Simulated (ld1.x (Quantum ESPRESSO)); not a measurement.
## Po (Z = 84): TM pseudisation with LDA (PZ), scalar-relativistic reference atom.

Input for ld1.x (Quantum ESPRESSO) 7.5:

```
&input
   title='Po', zed=84., rel=1, dft='PZ', iswitch=3,
   config='[Xe] 4f14 5d10 6s2 6p4',
   nld=2, rlderiv=2.25, eminld=-3.0, emaxld=5.0, deld=0.02
 /
 &inputp
   pseudotype=2, tm=.true., lloc=1,
   nlcc=.false.,
   file_pseudopw='Po.UPF', file_wfcaegen='ae.wfc', file_wfcncgen='nc.wfc', file_beta='beta', file_chi='chi'
 /
2
6S  1  0   2.00   0.00  1.90  1.90  0.0
6P  2  1   4.00   0.00  2.05  2.05  0.0
 &test
   configts(1)='6s2 6p4'
 /
```

Command:

```bash
ld1.x < Po.in > Po.out
```

Output (shortened: banner, matrices, multipoles, cross overlaps and the repeated all-electron block are left out):

```
Program LD1 v.7.5
     --------------------------- All-electron run ----------------------------

     Po
     scalar relativistic calculation

     atomic number is 84.00
     dft =PZ   lsd =0 sic =0 latt =0  beta=0.20 tr2=1.0E-14
     Exchange-correlation= PZ
                           (   1   1   0   0   0   0   0)
     mesh =1283 r(mesh) =  98.90732 a.u. xmin = -7.00 dx = 0.01250
     1 Ry =  13.60569312 eV, c = 137.03599908

     n l     nl                  e(Ry)          e(Ha)          e(eV)
     1 0     1S 1( 2.00)     -6851.4144     -3425.7072    -93218.2413
     2 0     2S 1( 2.00)     -1236.6459      -618.3230    -16825.4248
     2 1     2P 1( 6.00)     -1054.9784      -527.4892    -14353.7127
     3 0     3S 1( 2.00)      -300.1086      -150.0543     -4083.1854
     3 1     3P 1( 6.00)      -248.4133      -124.2066     -3379.8349
     4 0     4S 1( 2.00)       -69.7376       -34.8688      -948.8282
     4 1     4P 1( 6.00)       -52.8045       -26.4022      -718.4413
     3 2     3D 1(10.00)      -197.2940       -98.6470     -2684.3219
     5 0     5S 1( 2.00)       -12.6510        -6.3255      -172.1251
     5 1     5P 1( 6.00)        -7.8107        -3.9054      -106.2701
     4 2     4D 1(10.00)       -33.7185       -16.8592      -458.7632
     4 3     4F 1(14.00)       -12.7511        -6.3755      -173.4875
     5 2     5D 1(10.00)        -2.4497        -1.2249       -33.3303
     6 0     6S 1( 2.00)        -1.2640        -0.6320       -17.1976
     6 1     6P 1( 4.00)        -0.4275        -0.2138        -5.8166

     final scf error:  1.8E-15 reached in  30 iterations

     Etot =  -44362.022365 Ry,  -22181.011182 Ha, -603576.062613 eV

     Ekin =   50511.673018 Ry,   25255.836509 Ha,  687246.322215 eV
     Encl = -111067.308980 Ry,  -55533.654490 Ha,-1511147.721974 eV
     Eh   =   16975.919960 Ry,    8487.959980 Ha,  230969.157456 eV
     Exc  =    -782.306364 Ry,    -391.153182 Ha,  -10643.820310 eV

     normalization and overlap integrals

     s(1S/1S) =  1.000000  <r> =   0.0155  <r2> =    0.0003  r(max) =   0.0095
     s(2S/2S) =  1.000000  <r> =   0.0654  <r2> =    0.0051  r(max) =   0.0554
     s(2P/2P) =  1.000000  <r> =   0.0597  <r2> =    0.0044  r(max) =   0.0465
     s(3S/3S) =  1.000000  <r> =   0.1688  <r2> =    0.0326  r(max) =   0.1563
     s(3P/3P) =  1.000000  <r> =   0.1712  <r2> =    0.0340  r(max) =   0.1563
     s(4S/4S) =  1.000000  <r> =   0.3703  <r2> =    0.1547  r(max) =   0.3479
     s(4P/4P) =  1.000000  <r> =   0.3957  <r2> =    0.1778  r(max) =   0.3703
     s(3D/3D) =  1.000000  <r> =   0.1552  <r2> =    0.0282  r(max) =   0.1280
     s(5S/5S) =  1.000000  <r> =   0.8084  <r2> =    0.7317  r(max) =   0.7552
     s(5P/5P) =  1.000000  <r> =   0.9204  <r2> =    0.9541  r(max) =   0.8346
     s(4D/4D) =  1.000000  <r> =   0.4145  <r2> =    0.1982  r(max) =   0.3750
     s(4F/4F) =  1.000000  <r> =   0.4291  <r2> =    0.2191  r(max) =   0.3351
     s(5D/5D) =  1.000000  <r> =   1.1758  <r2> =    1.5946  r(max) =   0.9942
     s(6S/6S) =  1.000000  <r> =   2.0490  <r2> =    4.7441  r(max) =   1.7890
     s(6P/6P) =  1.000000  <r> =   2.8130  <r2> =    9.1318  r(max) =   2.2972

     ------------------------ End of All-electron run ------------------------

     --------------------- Generating NC pseudopotential ---------------------

      Generating local pot.: lloc=1, matching radius rcloc =   2.0500

      Wfc   6S  rcut= 1.904  Using Troullier-Martins method

     ------------------- End of pseudopotential generation -------------------

     Computing logarithmic derivative in   2.25456
     Computing logarithmic derivative in   2.25456
     Computing the partial wave expansion
     R is outside the sphere for l=    0 j= 0.00
       no projector for channel:   1

     ---------------------- Testing the pseudopotential ----------------------

     Po
     scalar relativistic calculation

     atomic number is 84.00   valence charge is  6.00
     dft =PZ   lsd =0 sic =0 latt =0  beta=0.20 tr2=1.0E-14
     mesh =1283 r(mesh) =  98.90732 xmin = -7.00 dx = 0.01250

     n l     nl             e AE (Ry)        e PS (Ry)    De AE-PS (Ry)
     1 0     6S   1( 2.00)       -1.26400       -1.26401        0.00001
     2 1     6P   1( 4.00)       -0.42751       -0.42751       -0.00000

     eps = 7.9E-18  iter =  8

     Etot =  -44362.022365 Ry,  -22181.011182 Ha, -603576.062613 eV
     Etotps =   -15.973863 Ry,      -7.986931 Ha,    -217.335475 eV

     Ekin =       4.416784 Ry,       2.208392 Ha,      60.093402 eV
     Encl =     -28.969191 Ry,     -14.484596 Ha,    -394.145929 eV
     Ehrt =      12.706943 Ry,       6.353471 Ha,     172.886767 eV
     Ecxc =      -3.199997 Ry,      -1.599999 Ha,     -43.538178 eV
     Epseu=      -0.928401 Ry,      -0.464200 Ha,     -12.631537 eV

     ---------------------- End of pseudopotential test ----------------------
```

Generation and configuration tests took about 1.9 s on one core of a shared server CPU.

Transferability test of the new file with ld1.x, input:

```
&input
   title='Po', zed=84., rel=1, dft='PZ', iswitch=2,
   config='[Xe] 4f14 5d10 6s2 6p4'
 /
 &test
   file_pseudo='Po.UPF', nconf=10,
   configts(1)='6s2 6p4',
   configts(2)='6s2 6p3',
   configts(3)='6s2 6p2',
   configts(4)='6s2 6p1',
   configts(5)='6s2 6p3.5',
   configts(6)='6s1 6p5',
   configts(7)='6s2 6p4.3',
   configts(8)='6s0 6p6',
   configts(9)='6s2 6p4', lsdts(9)=1,
   configts(10)='6s2 6p3', lsdts(10)=1
 /
```

```bash
ld1.x < Po.test.in > Po.test.out
```

Pseudopotential blocks of its output, shortened (energy terms left out):

```
     ---------------------- Testing the pseudopotential ----------------------

     n l     nl             e AE (Ry)        e PS (Ry)    De AE-PS (Ry)
     1 0     6S   1( 2.00)       -1.26400       -1.26401        0.00001
     2 1     6P   1( 4.00)       -0.42751       -0.42751       -0.00000

     eps = 8.0E-15  iter =  7

     Etot =  -44362.022365 Ry,  -22181.011182 Ha, -603576.062612 eV
     Etotps =   -15.973863 Ry,      -7.986931 Ha,    -217.335475 eV

     ---------------------- End of pseudopotential test ----------------------

          ---------------------- Testing the pseudopotential ----------------------

     n l     nl             e AE (Ry)        e PS (Ry)    De AE-PS (Ry)
     1 0     6S   1( 2.00)       -1.86024       -1.85962       -0.00062
     2 1     6P   1( 3.00)       -0.97194       -0.97096       -0.00098

     eps = 4.1E-16  iter = 11

     Etot =  -44361.329088 Ry,  -22180.664544 Ha, -603566.630101 eV
     Etotps =   -15.280667 Ry,      -7.640334 Ha,    -207.904067 eV
     dEtot_ae =       0.693277 Ry
     dEtot_ps =       0.693196 Ry,   Delta E=       0.000081 Ry

     ---------------------- End of pseudopotential test ----------------------

          ---------------------- Testing the pseudopotential ----------------------

     n l     nl             e AE (Ry)        e PS (Ry)    De AE-PS (Ry)
     1 0     6S   1( 2.00)       -2.52492       -2.52242       -0.00250
     2 1     6P   1( 2.00)       -1.57905       -1.57591       -0.00314

     eps = 3.1E-15  iter = 13

     Etot =  -44360.058679 Ry,  -22180.029339 Ha, -603549.345302 eV
     Etotps =   -14.011561 Ry,      -7.005780 Ha,    -190.636993 eV
     dEtot_ae =       1.963686 Ry
     dEtot_ps =       1.962302 Ry,   Delta E=       0.001384 Ry

     ---------------------- End of pseudopotential test ----------------------

          ---------------------- Testing the pseudopotential ----------------------

     n l     nl             e AE (Ry)        e PS (Ry)    De AE-PS (Ry)
     1 0     6S   1( 2.00)       -3.24083       -3.23371       -0.00712  !
     2 1     6P   1( 1.00)       -2.23309       -2.22527       -0.00782  !

     eps = 4.1E-15  iter =  9

     Etot =  -44358.156949 Ry,  -22179.078475 Ha, -603523.470951 eV
     Etotps =   -12.114046 Ry,      -6.057023 Ha,    -164.819998 eV
     dEtot_ae =       3.865416 Ry
     dEtot_ps =       3.859816 Ry,   Delta E=       0.005599 Ry

     ---------------------- End of pseudopotential test ----------------------

          ---------------------- Testing the pseudopotential ----------------------

     n l     nl             e AE (Ry)        e PS (Ry)    De AE-PS (Ry)
     1 0     6S   1( 2.00)       -1.55204       -1.55184       -0.00020
     2 1     6P   1( 3.50)       -0.69056       -0.69019       -0.00038

     eps = 6.6E-16  iter =  7

     Etot =  -44361.743805 Ry,  -22180.871902 Ha, -603572.272611 eV
     Etotps =   -15.695268 Ry,      -7.847634 Ha,    -213.544997 eV
     dEtot_ae =       0.278560 Ry
     dEtot_ps =       0.278595 Ry,   Delta E=      -0.000035 Ry

     ---------------------- End of pseudopotential test ----------------------

          ---------------------- Testing the pseudopotential ----------------------

     n l     nl             e AE (Ry)        e PS (Ry)    De AE-PS (Ry)
     1 0     6S   1( 1.00)       -1.33661       -1.33465       -0.00196
     2 1     6P   1( 5.00)       -0.47358       -0.47379        0.00021

     eps = 7.9E-15  iter = 12

     Etot =  -44361.172596 Ry,  -22180.586298 Ha, -603564.500913 eV
     Etotps =   -15.124942 Ry,      -7.562471 Ha,    -205.785326 eV
     dEtot_ae =       0.849769 Ry
     dEtot_ps =       0.848920 Ry,   Delta E=       0.000849 Ry

     ---------------------- End of pseudopotential test ----------------------

          ---------------------- Testing the pseudopotential ----------------------

     n l     nl             e AE (Ry)        e PS (Ry)    De AE-PS (Ry)
     1 0     6S   1( 2.00)       -1.10287       -1.10292        0.00005
     2 1     6P   1( 4.30)       -0.28018       -0.28031        0.00014

     eps = 1.4E-16  iter =  9

     Etot =  -44362.128251 Ry,  -22181.064125 Ha, -603577.503263 eV
     Etotps =   -16.079820 Ry,      -8.039910 Ha,    -218.777101 eV
     dEtot_ae =      -0.105886 Ry
     dEtot_ps =      -0.105958 Ry,   Delta E=       0.000072 Ry

     ---------------------- End of pseudopotential test ----------------------

          ---------------------- Testing the pseudopotential ----------------------

     n l     nl             e AE (Ry)        e PS (Ry)    De AE-PS (Ry)
     1 0     6S   1( 0.00)       -1.40484       -1.39936       -0.00548  !
     2 1     6P   1( 6.00)       -0.51692       -0.51706        0.00013

     eps = 3.5E-15  iter = 12

     Etot =  -44360.297118 Ry,  -22180.148559 Ha, -603552.589436 eV
     Etotps =   -14.253112 Ry,      -7.126556 Ha,    -193.923462 eV
     dEtot_ae =       1.725247 Ry
     dEtot_ps =       1.720751 Ry,   Delta E=       0.004495 Ry

     ---------------------- End of pseudopotential test ----------------------

          ---------------------- Testing the pseudopotential ----------------------

     n l     nl             e AE (Ry)        e PS (Ry)    De AE-PS (Ry)
     1 0     6S   1( 1.00)       -1.28861       -1.29908        0.01047  !
     2 1     6P   1( 3.00)       -0.45466       -0.45903        0.00437
     1 0     6S   2( 1.00)       -1.22761       -1.21061       -0.01700  !
     2 1     6P   2( 1.00)       -0.38897       -0.38066       -0.00831  !

     eps = 2.3E-15  iter = 11

     Etot =  -44362.054881 Ry,  -22181.027440 Ha, -603576.505011 eV
     Etotps =   -16.012680 Ry,      -8.006340 Ha,    -217.863609 eV
     dEtot_ae =      -0.032516 Ry
     dEtot_ps =      -0.038817 Ry,   Delta E=       0.006301 Ry

     ---------------------- End of pseudopotential test ----------------------

          ---------------------- Testing the pseudopotential ----------------------

     n l     nl             e AE (Ry)        e PS (Ry)    De AE-PS (Ry)
     1 0     6S   1( 1.00)       -1.90026       -1.91539        0.01513  !
     2 1     6P   1( 3.00)       -1.01746       -1.02337        0.00592  !
     1 0     6S   2( 1.00)       -1.79136       -1.75352       -0.03784  !
     2 1     6P   2( 0.00)       -0.89314       -0.87015       -0.02299  !

     eps = 9.1E-15  iter = 18

     Etot =  -44361.417996 Ry,  -22180.708998 Ha, -603567.839753 eV
     Etotps =   -15.389909 Ry,      -7.694955 Ha,    -209.390385 eV
     dEtot_ae =       0.604369 Ry
     dEtot_ps =       0.583953 Ry,   Delta E=       0.020416 Ry

     ---------------------- End of pseudopotential test ----------------------
```
